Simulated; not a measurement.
Values are calculated unless marked as measured or tabulated.
Br3+, 32 electrons, occupied as [Ar] 3d10 4s1 4p2 4d1 (not the ground configuration).

Code: a radial shooting solver on a logarithmic mesh with Libxc functionals. Model: scalar-relativistic Kohn-Sham, TASK exchange with Perdew-Wang LDA correlation, spin-polarised, spherical densities, finite nucleus; open shells are filled with parallel spins first; meta-GGA in the generalised Kohn-Sham scheme; Fermi nuclear charge, rms radius 4.1629 fm.

Energy parts (eV):
part                       energy
total                  -70816.957
kinetic                 72333.621
electron-nucleus      -169452.597
Hartree                 28767.114
exchange-correlation    -2465.095

Orbitals (lengths in bohr, moments of r in powers of bohr; r(90%) holds 90 % of the orbital's charge):
orbital  occ.  eigenvalue (eV)  r(90%)
1s up       1        -13398.63  0.0766
1s down     1        -13398.19  0.0766
2s up       1        -1793.334   0.294
2s down     1        -1793.063   0.294
2p up       3        -1586.096   0.270
2p down     3        -1585.695   0.270
3s up       1        -288.5630   0.822
3s down     1        -288.2188   0.822
3p up       3        -222.2918   0.861
3p down     3        -221.8368   0.858
3d up       5        -111.9643   0.967
3d down     5        -111.0275   0.942
4s up       1         -60.8224    2.25
4p up       2         -45.2817    2.53
4d up       1         -22.8857    3.38

The highest occupied level is 4d up at -22.886 eV. The density falls to 0.001 e/bohr^3 at r = 3.58 bohr. Summed over all electrons, <r^2> = 22.73 bohr^2, which gives a Langevin (diamagnetic) susceptibility term of -18 x 10^-6 cm^3/mol.

Empty levels of this run are not shown, since the potential may be unsettled where no density lies.

Cost: the run behind this took 0.27 s (wall time) on one thread (processor not recorded).
